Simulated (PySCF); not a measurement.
PySCF input (CCSD(T)/cc-pVDZ):

```python
from pyscf import gto, scf, mp, cc as ccmod

mol = gto.M(
    atom='''
    O    -0.35430591    1.36020506    0.13305980
    S    -0.23161050   -0.04337790   -0.35678804
    O    -0.87606018   -1.00492282    0.56807944
    O     1.48814623   -0.30474803   -0.07230899
    H     1.64352704    0.28977270    0.67796676
    ''',
    basis='cc-pvdz',
    charge=-1,
    spin=0,
    verbose=4,
)

mf = scf.RHF(mol)
mf.conv_tol = 1e-10
mf.max_cycle = 100
mf.kernel()
mp2 = mp.MP2(mf, frozen=8).run()
cc = ccmod.CCSD(mf, frozen=8)
cc.max_cycle = 100
cc.kernel()
et = cc.ccsd_t()
print(f'E(CCSD(T)) = {cc.e_tot + et:.9f}')
```

End of the output:

```
Extra cycle  E= -622.655342606295  delta_E= -2.61e-12  |g|= 1.61e-06  |ddm|= 5.13e-06
converged SCF energy = -622.655342606295

******** <class 'pyscf.mp.mp2.RMP2'> ********
nocc = 13, nmo = 57
frozen orbitals 8
E(RMP2) = -623.357389065969  E_corr = -0.702046459673522
E(SCS-RMP2) = -623.329345477887  E_corr = -0.674002871591909
E_corr(same-spin) = -0.194368707711135
E_corr(oppo-spin) = -0.507677751962387

******** <class 'pyscf.cc.ccsd.CCSD'> ********
CC2 = 0
CCSD nocc = 13, nmo = 57
frozen orbitals 8
max_cycle = 100
direct = 0
conv_tol = 1e-07
conv_tol_normt = 1e-05
diis_space = 6
diis_start_cycle = 0
diis_start_energy_diff = 1e+09
Init t2, MP2 energy = -623.357389033988  E_corr(MP2) -0.702046427692798
Init E_corr(CCSD) = -0.70204642769409
cycle = 1  E_corr(CCSD) = -0.685787554261856  dE = 0.0162588734  norm(t1,t2) = 0.0831181
cycle = 2  E_corr(CCSD) = -0.708607277927636  dE = -0.0228197237  norm(t1,t2) = 0.0275922
cycle = 3  E_corr(CCSD) = -0.70738990023935  dE = 0.00121737769  norm(t1,t2) = 0.0188657
cycle = 4  E_corr(CCSD) = -0.710345891715747  dE = -0.00295599148  norm(t1,t2) = 0.00750674
cycle = 5  E_corr(CCSD) = -0.710550634014974  dE = -0.000204742299  norm(t1,t2) = 0.00219618
cycle = 6  E_corr(CCSD) = -0.710305745302257  dE = 0.000244888713  norm(t1,t2) = 0.000860178
cycle = 7  E_corr(CCSD) = -0.710273395752196  dE = 3.23495501e-05  norm(t1,t2) = 0.000237986
cycle = 8  E_corr(CCSD) = -0.71029514853054  dE = -2.17527783e-05  norm(t1,t2) = 9.17104e-05
cycle = 9  E_corr(CCSD) = -0.710294981356751  dE = 1.67173789e-07  norm(t1,t2) = 4.60151e-05
cycle = 10  E_corr(CCSD) = -0.710294494668778  dE = 4.86687973e-07  norm(t1,t2) = 1.73212e-05
cycle = 11  E_corr(CCSD) = -0.710294367124194  dE = 1.27544584e-07  norm(t1,t2) = 6.19571e-06
cycle = 12  E_corr(CCSD) = -0.710293869604574  dE = 4.97519621e-07  norm(t1,t2) = 2.39206e-06
cycle = 13  E_corr(CCSD) = -0.710293757309259  dE = 1.12295315e-07  norm(t1,t2) = 1.01293e-06
cycle = 14  E_corr(CCSD) = -0.71029372865202  dE = 2.86572388e-08  norm(t1,t2) = 4.05622e-07
CCSD converged
E(CCSD) = -623.3656363349475  E_corr = -0.7102937286520199
CCSD(T) correction = -0.0208676653332108
E(CCSD(T)) = -623.386504000
```
